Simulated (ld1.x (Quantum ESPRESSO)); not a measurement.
**promethium: TM pseudisation with LDA (PZ), scalar-relativistic reference atom.**

promethium (Pm), norm-conserving Troullier–Martins (Kleinman–Bylander form), made with ld1.x (Quantum ESPRESSO) 7.5 (LDA (PZ), scalar-relativistic). Core [Xe], reference 4f4 5d1 6s2 6p0. Waves: 6s (bound): rc 2.65 bohr; 5d (bound): rc 3.20 bohr; 4f (bound): rc 1.45 bohr; 6p (bound, empty): rc 3.60 bohr. Local part: the p channel. Core correction: none.

Q: Does the generator finish with these settings?

A: No. ld1.x (Quantum ESPRESSO) 7.5 stopped with "run_pseudo: Errors in PS-KS equation": the pseudo-atom solver did not find the valence states with the expected number of nodes, which is the usual sign of a ghost state.

The run behind this lasted 0.39 s of wall time on one thread (processor not recorded).
